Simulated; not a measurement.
All-electron atom: Po2+ in [Hg] 6p2.

All-electron calculation, Dirac Kohn-Sham, PBE, spin-unpolarised, spherical densities, finite nucleus; open shells fill j = l - 1/2 first; Fermi nuclear charge, rms radius 5.5628 fm. Program: a radial shooting solver on a logarithmic mesh with Libxc functionals.

Energy parts (hartree):
| part | energy |
|---|---|
| total | -22239.5523 |
| kinetic | 26095.7872 |
| electron-nucleus | -56402.3983 |
| Hartree | 8473.5647 |
| exchange-correlation | -406.5059 |

Orbitals (lengths in bohr, moments of r in powers of bohr; <r^-3> diverges for s and p1/2; r(max) is where P^2 peaks):
| orbital | occ. | eigenvalue (hartree) | <r^2> | <r^4> | r(max) | <r^-3> | small-component weight |
|---|---|---|---|---|---|---|---|
| 1s1/2 | 2 | -3419.608 | 0.0003357 | 3.139e-07 | 0.009480 | - | 1.03e-01 |
| 2s1/2 | 2 | -617.1794 | 0.005020 | 0.00004450 | 0.05549 | - | 2.39e-02 |
| 2p1/2 | 2 | -593.5830 | 0.003517 | 0.00002605 | 0.04041 | - | 2.40e-02 |
| 2p3/2 | 4 | -503.3229 | 0.004695 | 0.00004326 | 0.04836 | 25480 | 2.10e-02 |
| 3s1/2 | 2 | -150.2511 | 0.03249 | 0.001600 | 0.1562 | - | 8.09e-03 |
| 3p1/2 | 2 | -139.5043 | 0.02944 | 0.001379 | 0.1453 | - | 8.04e-03 |
| 3p3/2 | 4 | -119.2258 | 0.03573 | 0.002000 | 0.1612 | 6077 | 7.15e-03 |
| 3d3/2 | 4 | -101.5607 | 0.02715 | 0.001301 | 0.1250 | 1070 | 7.04e-03 |
| 3d5/2 | 6 | -97.27791 | 0.02885 | 0.001452 | 0.1293 | 863.6 | 6.80e-03 |
| 4s1/2 | 2 | -35.42559 | 0.1547 | 0.03446 | 0.3501 | - | 2.82e-03 |
| 4p1/2 | 2 | -30.71731 | 0.1563 | 0.03604 | 0.3472 | - | 2.72e-03 |
| 4p3/2 | 4 | -25.68662 | 0.1866 | 0.05123 | 0.3793 | 1516 | 2.38e-03 |
| 4d3/2 | 4 | -18.01430 | 0.1921 | 0.05786 | 0.3696 | 244.0 | 2.17e-03 |
| 4d5/2 | 6 | -17.07542 | 0.2024 | 0.06414 | 0.3793 | 192.3 | 2.09e-03 |
| 4f5/2 | 6 | -7.09805 | 0.2161 | 0.08913 | 0.3325 | 43.53 | 1.73e-03 |
| 4f7/2 | 8 | -6.87836 | 0.2222 | 0.09417 | 0.3369 | 41.15 | 1.70e-03 |
| 5s1/2 | 2 | -6.92385 | 0.7353 | 0.7724 | 0.7543 | - | 7.89e-04 |
| 5p1/2 | 2 | -5.26472 | 0.8318 | 1.014 | 0.7870 | - | 7.01e-04 |
| 5p3/2 | 4 | -4.26782 | 1.010 | 1.501 | 0.8622 | 296.6 | 5.91e-04 |
| 5d3/2 | 4 | -1.92507 | 1.519 | 3.754 | 0.9816 | 33.81 | 4.03e-04 |
| 5d5/2 | 6 | -1.79809 | 1.624 | 4.313 | 1.011 | 26.02 | 3.79e-04 |
| 6s1/2 | 2 | -1.21798 | 4.409 | 28.61 | 1.768 | - | 1.44e-04 |
| 6p1/2 | 2 | -0.84160 | 6.047 | 55.39 | 2.019 | - | 1.04e-04 |
| 6p3/2 | 0 | -0.72590 | 7.464 | 83.87 | 2.249 | 33.86 | 8.39e-05 |
| 7s1/2 | 0 | -0.38031 | 23.15 | 751.0 | 4.265 | - | 3.27e-05 |

The highest occupied level is 6p1/2 at -22.901 eV. Summed over all electrons, <r^2> = 50.91 bohr^2, which gives a Langevin (diamagnetic) susceptibility term of -40.3 x 10^-6 cm^3/mol.

Cost: the calculation behind this needed 0.3 s on one thread (processor not recorded).
